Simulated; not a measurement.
All-electron atom: the nickel ion Ni3+ in [Ar] 3d6 4s1 (not the ground configuration).

All-electron calculation, scalar-relativistic Kohn-Sham, r2SCAN, spin-polarised, spherical densities, finite nucleus; open shells are filled with parallel spins first; meta-GGA in the generalised Kohn-Sham scheme; Fermi nuclear charge, rms radius 3.7757 fm. Program: a radial shooting solver on a logarithmic mesh with Libxc functionals.

Energy parts (eV):
total: -41308.903
kinetic: 41888.256
electron-nucleus: -97952.268
Hartree: 16447.916
exchange-correlation: -1692.807

Orbitals (lengths in bohr, moments of r in powers of bohr; <r^-3> diverges for s and p1/2; r(90%) holds 90 % of the orbital's charge):
orbital	occ.	eigenvalue (eV)	<1/r>	r(90%)	<r^-3>
1s up	1	-8288.195	28.09	0.0966	-
1s down	1	-8288.132	28.09	0.0966	-
2s up	1	-1044.193	6.081	0.379	-
2s down	1	-1040.721	6.095	0.378	-
2p up	3	-903.4915	5.952	0.352	623.1
2p down	3	-900.8429	5.964	0.351	625.9
3s up	1	-165.9895	1.953	1.08	-
3s down	1	-159.1196	1.935	1.09	-
3p up	3	-124.3336	1.815	1.16	83.45
3p down	3	-117.4667	1.797	1.17	81.35
3d up	5	-57.9157	1.519	1.40	8.502
3d down	1	-50.9344	1.494	1.44	8.233
4s up	1	-37.5492	0.6493	2.95	-
4s down	0	-32.7420	0.6175	3.12	-
4p up	0	-28.3520	0.5737	3.31	9.774
4d up	0	-14.9924	0.4599	4.27	1.018

The highest occupied level is 4s up at -37.549 eV. The electron density at the nucleus is 1.978e+04 e/bohr^3 (large components only). Summed over all electrons, <r^2> = 15.80 bohr^2, which gives a Langevin (diamagnetic) susceptibility term of -12.5 x 10^-6 cm^3/mol.

Cost: the run behind this took 0.22 s of wall time on one thread (processor not recorded).
